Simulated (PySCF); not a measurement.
# trans-Ti(SMe2)2F4: computed shieldings and shifts

trans-Ti(SMe2)2F4, C4H12F4S2Ti, point group C1.

Geometry:
```json
{"atom": "Ti1", "x (Å)": "-0.004", "y (Å)": "0.001", "z (Å)": "-0.002"}
{"atom": "S2", "x (Å)": "-0.139", "y (Å)": "-0.027", "z (Å)": "2.569"}
{"atom": "C3", "x (Å)": "-1.322", "y (Å)": "-1.381", "z (Å)": "2.729"}
{"atom": "C4", "x (Å)": "-1.215", "y (Å)": "1.407", "z (Å)": "2.770"}
{"atom": "H5", "x (Å)": "-2.136", "y (Å)": "-1.228", "z (Å)": "2.008"}
{"atom": "H6", "x (Å)": "-1.690", "y (Å)": "-1.434", "z (Å)": "3.763"}
{"atom": "H7", "x (Å)": "-0.778", "y (Å)": "-2.298", "z (Å)": "2.467"}
{"atom": "H8", "x (Å)": "-2.041", "y (Å)": "1.337", "z (Å)": "2.049"}
{"atom": "H9", "x (Å)": "-1.579", "y (Å)": "1.459", "z (Å)": "3.806"}
{"atom": "H10", "x (Å)": "-0.605", "y (Å)": "2.287", "z (Å)": "2.532"}
{"atom": "S11", "x (Å)": "0.123", "y (Å)": "-0.001", "z (Å)": "-2.578"}
{"atom": "C12", "x (Å)": "1.236", "y (Å)": "-1.412", "z (Å)": "-2.752"}
{"atom": "C13", "x (Å)": "1.273", "y (Å)": "1.380", "z (Å)": "-2.754"}
{"atom": "H14", "x (Å)": "2.056", "y (Å)": "-1.308", "z (Å)": "-2.029"}
{"atom": "H15", "x (Å)": "1.603", "y (Å)": "-1.471", "z (Å)": "-3.786"}
{"atom": "H16", "x (Å)": "0.646", "y (Å)": "-2.303", "z (Å)": "-2.503"}
{"atom": "H17", "x (Å)": "2.090", "y (Å)": "1.255", "z (Å)": "-2.031"}
{"atom": "H18", "x (Å)": "1.641", "y (Å)": "1.430", "z (Å)": "-3.787"}
{"atom": "H19", "x (Å)": "0.707", "y (Å)": "2.287", "z (Å)": "-2.503"}
{"atom": "F20", "x (Å)": "1.799", "y (Å)": "-0.009", "z (Å)": "-0.059"}
{"atom": "F21", "x (Å)": "-1.805", "y (Å)": "0.018", "z (Å)": "0.018"}
{"atom": "F22", "x (Å)": "0.012", "y (Å)": "1.797", "z (Å)": "0.036"}
{"atom": "F23", "x (Å)": "-0.014", "y (Å)": "-1.796", "z (Å)": "0.015"}
```

GIAO calculations in PySCF 2.14 on the PBE0-D3(BJ)/def2-SVP structure: isolated species, non-relativistic, equivalent atoms averaged; basis pcSseg-1 (pcSseg-2 on Ti).

(1) Give the isotropic shieldings (ppm) with B3LYP, PBE, PBE0.

(2) And the chemical shifts, against references computed in the same way?

(3) Which part of the shielding of Ti1 depends on the functional?

Answers

(1) 
| atoms | environment | B3LYP | PBE | PBE0 |
| --- | --- | --- | --- | --- |
| Ti1 | Ti bonded to 4 F, 2 S | -95 | -219 | -31 |
| S2/S11 | sulfur bonded to 2 C, Ti | 499 | 500 | 533 |
| F20/F21/F22/F23 | fluorine bonded to Ti | -72.6 | -99.7 | -60.2 |
| C3/C4/C12/C13 | carbon bonded to S, 3 H | 151.7 | 152.1 | 158.2 |
| H5/H6/H7/H8/H9/H10/H14/H15/H16/H17/H18/H19 | hydrogen on a carbon bonded to S | 28.96 | 28.79 | 28.86 |
| HOMO–LUMO gap (eV) | – | 5.06 | 3.41 | 5.58 |

(2) 
```csv
atoms,"nucleus, reference",B3LYP,PBE,PBE0
Ti1,"⁴⁹Ti, TiCl4",-907,-768,-910
S2/S11,"³³S, CS2",-13,-9,-38
F20/F21/F22/F23,"¹⁹F, CFCl3",244.6,244.5,237.5
C3/C4/C12/C13,"¹³C, TMS",27.5,27.9,26.2
H5/H6/H7/H8/H9/H10/H14/H15/H16/H17/H18/H19,"¹H, TMS",2.42,2.41,2.41
```

(3) Diamagnetic: B3LYP 1610, PBE 1612, PBE0 1610 ppm; paramagnetic: B3LYP -1705, PBE -1831, PBE0 -1640 ppm. The diamagnetic part, set mainly by inner electrons, hardly moves; the paramagnetic part goes with low-lying magnetically allowed excitations and carries the spread.

Unscaled 19F shifts against computed CFCl3 carry errors that often reach 10 to 50 ppm.

Wall times with 23 atoms in the input: B3LYP/pcSseg-1 Ti:pcSseg-2 NMR shielding, 2.4 min; PBE/pcSseg-1 Ti:pcSseg-2 NMR shielding, 3 min; PBE0/pcSseg-1 Ti:pcSseg-2 NMR shielding, 3.4 min. They ran on 2 threads of Intel Xeon Platinum 8259CL. Each time covers all that its run computed. The hosts were shared, so the times are rough.
